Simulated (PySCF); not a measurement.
Structure problem from calculated spectra and properties.

Elements present: C, H and Si. Monoisotopic mass: 116.0478 u.

* 13C NMR: chemical shifts (computed TMS as zero) by class: 5.3 (2 C), -5.7 (1 C), -7.4 (1 C) ppm [GIAO KT3/pcSseg-1]
* UV, first state: lowest singlet excitation: 7.09 eV (175 nm, f = 0.033) [TDDFT wB97X-D/def2-SVPD]
* NMR, other nuclei: isotropic shieldings of nuclei other than C and H, by class: 422 (1 Si), 440 (1 Si) ppm [GIAO KT3/pcSseg-1]
* Rotational structure: rotational constants A, B, C: 3.196, 1.364, 1.162 GHz [PBE0-D3(BJ)/def2-SVP]
* 1H NMR: chemical shifts (computed TMS as zero) by class: 4.09 (2 H), 3.58 (2 H), 0.68 (2 H), 0.26 (3 H), 0.26 (2 H), -0.10 (1 H) ppm [GIAO KT3/pcSseg-1]
* Triplet: lowest triplet excitation (Tamm–Dancoff): 6.26 eV [TDA wB97X-D/def2-SVPD]
* Dipole: 1.12 D [wB97X-D/def2-SVPD]
* UV, strongest line: among the 10 lowest singlet transitions: S6 at 8.05 eV (154 nm, f = 0.170) [TDDFT wB97X-D/def2-SVPD]
* Polarisability: 103.2 au [wB97X-D/def2-SVPD]

Gas-phase values; electronic properties from PySCF, density fitting. Levels stand in brackets. The structure is a single PBE0-D3(BJ)/def2-SVP conformer in the gas phase; no vibrational or solvent corrections. NMR values are class means; diastereotopic atoms form classes of their own.

Problem. Which formula fits the mass and the elements?

Solution. C4H12Si2 (calculated 116.0478). No other formula that holds each of these elements comes within 0.0003 u with a fitting electron parity and a possible valence count.

Problem. Give a SMILES that accounts for the data.

Solution. Numbering: `[CH3:1][SiH2:2][SiH2:3][CH:4]1[CH2:5][CH2:6]1`. Its formula, C4H12Si2, gives 1 degree of unsaturation: 1 ring and 0 π bonds in the structure found. 4 carbons fall into 3 classes; from least to most shielded: three-membered-ring carbon [C5/C6] (5.3 ppm, 2 C), Si-methyl carbon [C1] (-5.7 ppm), ring sp3 carbon bound to silicon [C4] (-7.4 ppm). Hydrogen classes from least to most shielded: 2 H on an SiH2 silicon, Si3 (4.09 ppm), 2 H on an SiH2 silicon, Si2 (3.58 ppm), 2 H on 2 three-membered-ring carbons, C5/C6 (0.68 ppm), 3 H on an Si-methyl carbon, C1 (0.26 ppm), 2 H on 2 three-membered-ring carbons, C5/C6 (0.26 ppm), 1 H on an sp3 carbon bound to silicon, C4 (-0.10 ppm). The other shieldings belong to: 422 ppm, SiH2 silicon [Si3]; 440 ppm, SiH2 silicon [Si2]. The optimised geometry has point group C1 and is an asymmetric top. Structure: `C[SiH2][SiH2]C1CC1`. Computed isomers that give other values at the same levels: `C[Si@@H]1CCC[SiH2]1` (smallest rotational constant: 1.324 GHz; this holds for the one conformer computed); `C=C[SiH2]CC[SiH3]` (13C chemical shifts (computed TMS as zero) by class: 131.8 (1 C), 128.6 (1 C), 12.0 (1 C), 6.5 (1 C) ppm); `CC1C[SiH2][SiH2]C1` (smallest rotational constant: 1.247 GHz; this holds for the one conformer computed). The assignments are read from this structure; whether some other isomer fits the data as well wasn't checked.

Shape of the structure used: `[CH3:1][SiH2:2][SiH2:3][CH:4]1[CH2:5][CH2:6]1`: C1–Si2–Si3–C4 77°, Si2–Si3–C4–C5 42°.

Wall times with 18 atoms in the input: PBE0-D3(BJ)/def2-SVP geometry optimisation (3 runs), 37 s to 3.1 min each; KT3/pcSseg-1 NMR shielding (2 runs), 47 to 50 s each; TDDFT wB97X-D/def2-SVPD, 6.9 min. They ran on one thread (processor not recorded). This isn't a like-for-like benchmark.
